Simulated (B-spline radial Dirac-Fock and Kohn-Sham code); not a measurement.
## Compton profile of Np⁴³⁺

System: Np⁴³⁺, 1s2 2s2 2p6 3s2 3p6 3d10 4s2 4p6 4d10 4f4.

These are calculated numbers from a radial atomic solver; the model is the impulse approximation on Dirac-Fock densities. pz is in atomic units of momentum; subshell profiles are per electron, for a selection of subshells; open shells are spread over both j values by their weights.

| pz | J total | J 2p1/2 | J 4p1/2 | J 4d3/2 | J 4f7/2 |
| --- | --- | --- | --- | --- | --- |
| 0 | 2.038 | 0.0126 | 0.0660 | 0.0522 | 0.0401 |
| 0.6 | 2.033 | 0.0126 | 0.0660 | 0.0522 | 0.0401 |
| 0.8 | 2.029 | 0.0126 | 0.0660 | 0.0522 | 0.0401 |
| 1 | 2.023 | 0.0126 | 0.0660 | 0.0522 | 0.0401 |
| 1.2 | 2.017 | 0.0126 | 0.0659 | 0.0522 | 0.0401 |
| 1.4 | 2.009 | 0.0126 | 0.0658 | 0.0522 | 0.0401 |
| 1.6 | 2.000 | 0.0126 | 0.0656 | 0.0522 | 0.0401 |
| 1.8 | 1.989 | 0.0126 | 0.0654 | 0.0522 | 0.0401 |
| 2 | 1.977 | 0.0126 | 0.0651 | 0.0521 | 0.0401 |
| 2.5 | 1.942 | 0.0126 | 0.0639 | 0.0521 | 0.0401 |
| 3 | 1.898 | 0.0126 | 0.0621 | 0.0518 | 0.0401 |
| 4 | 1.784 | 0.0126 | 0.0558 | 0.0506 | 0.0400 |
| 5 | 1.639 | 0.0126 | 0.0467 | 0.0478 | 0.0396 |
| 7 | 1.303 | 0.0125 | 0.0259 | 0.0365 | 0.0367 |
| 10 | 0.8619 | 0.0124 | 0.00806 | 0.0158 | 0.0267 |
| 15 | 0.4809 | 0.0119 | 0.00534 | 0.00309 | 0.00979 |
| 20 | 0.2973 | 0.0109 | 0.00310 | 0.00260 | 0.00282 |
| 30 | 0.1260 | 0.00790 | 0.000417 | 0.00124 | 0.000232 |
| 40 | 0.06103 | 0.00501 | 0.000317 | 0.000360 | 2.50e-05 |
| 60 | 0.02009 | 0.00173 | 0.000165 | 3.21e-05 | < 1e-6 |
| 100 | 0.004783 | 0.000243 | 2.33e-05 | < 1e-6 | < 1e-6 |

J(0) = 2.038. The 4d5/2 subshell gives the largest part, 16 %.

Mean momentum ⟨p⟩ by subshell (a.u.): 1s1/2 114, 2s1/2 40.4, 2p1/2 52.3, 2p3/2 41.9, 3s1/2 20.1, 3p1/2 23.9, 3p3/2 20.8, 3d3/2 25.0, 3d5/2 24.0, 4s1/2 11.5, 4p1/2 12.9, 4p3/2 11.8, 4d3/2 13.3, 4d5/2 13.0, 4f5/2 14.5, 4f7/2 14.3.
